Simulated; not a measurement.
Program: an electronic-structure code.

input.yaml

```yaml
crystal:
  periodic: [false, false, false]
  atoms:
    - { symbol: Sn, position_ang: [0.211924, 0.0, -0.124936] }
    - { symbol: H, position_ang: [0.109928, 0.0, 1.598524] }
    - { symbol: H, position_ang: [1.877445, 0.0, -0.520687] }
    - { symbol: H, position_ang: [-0.533092, 1.41032, -0.727342] }
    - { symbol: H, position_ang: [-0.533092, -1.41032, -0.727342] }
    - { symbol: F, position_ang: [-2.54193, 0.0, 1.49085] }
    - { symbol: H, position_ang: [-1.732482, 0.0, 1.940232] }
basis:
  gaussian: { orbitals: def2-SVP }
hamiltonian:
  xc: pbe0
  dispersion: d4
neb:
  order_check: false
  images: 9
  f_tol: 0.03
  max_iterations: 8
  spring: 50.0
  final_atoms:
    - { symbol: Sn, position_ang: [0.211924, 0.0, -0.124936] }
    - { symbol: H, position_ang: [0.109928, 0.0, 1.598524] }
    - { symbol: H, position_ang: [1.877445, 0.0, -0.520687] }
    - { symbol: H, position_ang: [-0.533092, 1.41032, -0.727342] }
    - { symbol: H, position_ang: [-0.533092, -1.41032, -0.727342] }
    - { symbol: F, position_ang: [-2.54193, 0.0, 1.49085] }
    - { symbol: H, position_ang: [-1.732482, 0.0, 1.940232] }
  initial_path: idpp
```

Command:

```bash
$ dft run input.yaml --threads 1 --pin off --max-ram 2048MiB --backend cpu --events-out ev --progress --plain --runs-dir out
```

Q: What happens when this is run?

A: The program refused the input.

```
Error: invalid value for `neb.final_atoms`: is identical to crystal.atoms — the two endpoints must differ for a path to exist
```

Timing: the PBE0-D4/def2-SVP path search behind this (7 atoms in its input) lasted 0.02 s of wall time on one thread of Arm Neoverse V2. The host was shared, so the time is rough. The program was a development build.
